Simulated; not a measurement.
All-electron atom: Es40+ in [Kr] 4d10 4f13. Calculated with a radial shooting solver on a logarithmic mesh with Libxc functionals: non-relativistic Kohn-Sham, PBE, spin-polarised, spherical densities, point nucleus; open shells are filled with parallel spins first (spin-orbit coupling, left out, can overturn this in heavy ions); relativity is left out, which matters for an element this heavy.

Unscreened Slater integrals over Kohn-Sham orbitals (hartree). They are taken over the spin-up orbitals.

integral     value
F0(4f,4f)   3.1119
F2(4f,4f)   1.6493
F4(4f,4f)   1.0764
F6(4f,4f)  0.78751
F0(4f,4d)   2.9521
F2(4f,4d)   1.4697
F4(4f,4d)  0.95209
G1(4f,4d)   1.5131
G3(4f,4d)   1.0393
G5(4f,4d)  0.76205
F0(4f,4p)   2.9003
F2(4f,4p)   1.4433
G2(4f,4p)   1.1043
G4(4f,4p)  0.81625
F0(4d,4d)   2.8607
F2(4d,4d)   1.4673
F4(4d,4d)  0.99672
F0(4d,4p)   2.8147
F2(4d,4p)   1.4493
G1(4d,4p)   1.7697
G3(4d,4p)   1.1405
F0(4p,4p)   2.7796
F2(4p,4p)   1.4595

Derived for the open shells (J is the average intra-shell exchange parameter used in DFT+U). 4f: F4/F2 = 0.653, F6/F2 = 0.477, J = (286 F2 + 195 F4 + 250 F6)/6435 = 0.1365 hartree.

The run behind this took 0.22 s (wall time) on one thread (processor not recorded).
